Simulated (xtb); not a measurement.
C4H10B, charge +1, singlet, from a rough starting geometry (a state made from the parent by changing its charge); GFN2-xTB (xtb).

Here is a job for xtb.
```
$ xtb mol.xyz --gfn 2 --chrg 1 --opt vtight --json

# file mol.xyz
15

C      2.59240256    -0.07181292     0.35674144
C      1.33119776     0.13214793    -0.61383577
B      0.00608212     0.04904209    -0.03335365
C     -1.29904065    -0.00407790     0.65663749
C     -2.53504982    -0.01149653    -0.43599661
H      2.51473543    -1.06302674     0.89681434
H      3.48039785    -0.03865427    -0.27443764
H      2.61121610     0.71538529     1.09397458
H      1.44553704     1.08307880    -1.15291900
H      1.38693586    -0.62721980    -1.40559427
H     -1.48486611     0.86097315     1.32031605
H     -1.42027435    -0.94560746     1.29001219
H     -3.46728717    -0.08818268     0.18980378
H     -2.52937469    -0.87783415    -1.01065553
H     -2.64725501     0.90124123    -0.97659367
```

Question: Predict the main parts of the log of this xtb run.

Answer: 
```
   ID    Z sym.   atoms
    1    6 C      1, 2, 4, 5
    2    5 B      3
    3    1 H      6-15

           -------------------------------------------------
          |                Calculation Setup                |
           -------------------------------------------------

           -------------------------------------------------
          |                 G F N 2 - x T B                 |
           -------------------------------------------------

          ...................................................
          :                      SETUP                      :
          :.................................................:
          :  # basis functions                  30          :
          :  # atomic orbitals                  30          :
          :  # shells                           20          :
          :  # electrons                        28          :
          :  max. iterations                   250          :
          :  Hamiltonian                  GFN2-xTB          :
          :  restarted?                      false          :
          :  GBSA solvation                  false          :
          :  PC potential                    false          :
          :  electronic temp.          300.0000000     K    :
          :  accuracy                    1.0000000          :
          :  -> integral cutoff          0.2500000E+02      :
          :  -> integral neglect         0.1000000E-07      :
          :  -> SCF convergence          0.1000000E-05 Eh   :
          :  -> wf. convergence          0.1000000E-03 e    :
          :  Broyden damping             0.4000000          :
          :  net charge                          1          :
          :  unpaired electrons                  0          :
          ...................................................

 iter      E             dE          RMSdq      gap      omega  full diag
   1    -14.3721741 -0.143722E+02  0.565E+00    5.68       0.0  T
   2    -14.3768986 -0.472443E-02  0.547E+00    2.11       1.0  T
   3    -14.5936256 -0.216727E+00  0.300E+00    4.11       1.0  T
   4    -14.6048214 -0.111958E-01  0.853E-01    3.08       1.0  T
   5    -14.6184639 -0.136425E-01  0.547E-01    3.83       1.0  T
   6    -14.6248921 -0.642813E-02  0.158E-01    3.61       1.0  T
   7    -14.6251506 -0.258482E-03  0.641E-02    3.56       1.0  T
   8    -14.6252013 -0.507078E-04  0.146E-02    3.54       1.8  T
   9    -14.6252012  0.409710E-07  0.115E-02    3.54       2.2  T
  10    -14.6252035 -0.223631E-05  0.568E-03    3.54       4.5  T
  11    -14.6252041 -0.627013E-06  0.133E-03    3.53      19.5  T
  12    -14.6252041 -0.274105E-07  0.106E-04    3.53     243.4  T
  13    -14.6252041  0.357161E-09  0.138E-04    3.53     187.6  T

   *** convergence criteria satisfied after 13 iterations ***

         :::::::::::::::::::::::::::::::::::::::::::::::::::::
         ::                     SUMMARY                     ::
         :::::::::::::::::::::::::::::::::::::::::::::::::::::
         :: total energy             -14.394123381111 Eh    ::
         :: gradient norm              0.100510258262 Eh/a0 ::
         :: HOMO-LUMO gap              3.533144051058 eV    ::
         ::.................................................::
         :: SCC energy               -14.625200084902 Eh    ::
         :: -> isotropic ES            0.104321019846 Eh    ::
         :: -> anisotropic ES         -0.011952639270 Eh    ::
         :: -> anisotropic XC          0.009400984716 Eh    ::
         :: -> dispersion             -0.005545130491 Eh    ::
         :: repulsion energy           0.231076703791 Eh    ::
         :: add. restraining           0.000000000000 Eh    ::
         :: total charge               1.000000000000 e     ::
         :::::::::::::::::::::::::::::::::::::::::::::::::::::

      -----------------------------------------------------------
     |                   =====================                   |
[...]
 * total energy  :   -14.4063027 Eh     change       -0.1336652E-02 Eh
 * total energy  :   -14.4063984 Eh     change       -0.9569168E-04 Eh
 * total energy  :   -14.4064186 Eh     change       -0.2023493E-04 Eh
 * total energy  :   -14.4064221 Eh     change       -0.3475503E-05 Eh
 * total energy  :   -14.4064242 Eh     change       -0.2092804E-05 Eh
 * total energy  :   -14.4064256 Eh     change       -0.1457158E-05 Eh
 * total energy  :   -14.4064267 Eh     change       -0.1116076E-05 Eh
 * total energy  :   -14.4064272 Eh     change       -0.4735012E-06 Eh
 * total energy  :   -14.4064276 Eh     change       -0.3484427E-06 Eh
 * total energy  :   -14.4064279 Eh     change       -0.3513202E-06 Eh
 * total energy  :   -14.4064280 Eh     change       -0.1130815E-06 Eh
 * total energy  :   -14.4064281 Eh     change       -0.4003834E-07 Eh
   *** GEOMETRY OPTIMIZATION CONVERGED AFTER 14 ITERATIONS ***
         :: total energy             -14.406428057055 Eh    ::
[...]
        22                         -0.0039881              -0.1085
        23                         -0.0033428              -0.0910
        24                          0.0280570               0.7635
        25                          0.0300777               0.8185
       ...                                ...                  ...
        30                          0.5012983              13.6410
      -------------------------------------------------------------
                  HL-Gap            0.1243358 Eh            3.3833 eV
             Fermi-level           -0.5481385 Eh          -14.9156 eV

     #   Z          covCN         q      C6AA      α(0)
     1   6 C        3.748    -0.113    22.737     6.801
     2   6 C        3.724    -0.141    23.330     6.897
     3   5 B        1.815     0.363    33.525    12.198
     4   6 C        3.724    -0.141    23.330     6.897
     5   6 C        3.748    -0.113    22.737     6.801
     6   1 H        0.925     0.079     1.988     2.205
     7   1 H        0.925     0.098     1.799     2.098
     8   1 H        0.925     0.079     1.987     2.204
     9   1 H        0.923     0.157     1.342     1.812
    10   1 H        0.923     0.158     1.336     1.808
    11   1 H        0.923     0.157     1.343     1.812
    12   1 H        0.923     0.158     1.336     1.808
    13   1 H        0.925     0.099     1.798     2.097
    14   1 H        0.925     0.079     1.988     2.205
    15   1 H        0.925     0.079     1.987     2.204

 Mol. C6AA /au·bohr⁶  :       1423.094353
 Mol. C8AA /au·bohr⁸  :      33692.238742
 Mol. α(0) /au        :         59.847166

Wiberg/Mayer (AO) data.
largest (>0.10) Wiberg bond orders for each atom

 ---------------------------------------------------------------------------
     #   Z sym  total        # sym  WBO       # sym  WBO       # sym  WBO
 ---------------------------------------------------------------------------
     1   6 C    3.962 --     6 H    0.985     8 H    0.985     7 H    0.975
                             2 C    0.922
     2   6 C    3.994 --     3 B    1.314     1 C    0.922     9 H    0.863
                            10 H    0.861
     3   5 B    3.150 --     2 C    1.314     4 C    1.314
     4   6 C    3.994 --     3 B    1.314     5 C    0.921    11 H    0.863
                            12 H    0.861
     5   6 C    3.962 --    14 H    0.985    15 H    0.985    13 H    0.975
                             4 C    0.921
     6   1 H    0.994 --     1 C    0.985
     7   1 H    0.990 --     1 C    0.975
     8   1 H    0.994 --     1 C    0.985
     9   1 H    0.975 --     2 C    0.863
    10   1 H    0.975 --     2 C    0.861
    11   1 H    0.975 --     4 C    0.863
    12   1 H    0.975 --     4 C    0.861
    13   1 H    0.990 --     5 C    0.975
    14   1 H    0.994 --     5 C    0.985
    15   1 H    0.994 --     5 C    0.985
 ---------------------------------------------------------------------------

Topologies differ in total number of bonds
Writing topology from bond orders to xtbtopo.mol

molecular dipole:
                 x           y           z       tot (Debye)
 q only:       -0.003       0.072      -0.005
   full:       -0.003       0.084      -0.004       0.213
molecular quadrupole (traceless):
                xx          xy          yy          xz          yz          zz
 q only:       10.029       0.284      -6.292      -2.736      -0.241      -3.737
  q+dip:        9.097       0.544      -5.549      -5.641      -0.198      -3.548
   full:        8.018       0.357      -5.081      -3.615      -0.206      -2.937

optimized geometry written to: xtbopt.xyz

           -------------------------------------------------
          | TOTAL ENERGY              -14.406428057055 Eh   |
          | GRADIENT NORM               0.000048985554 Eh/α |
          | HOMO-LUMO GAP               3.383348031432 eV   |
           -------------------------------------------------

normal termination of xtb
```
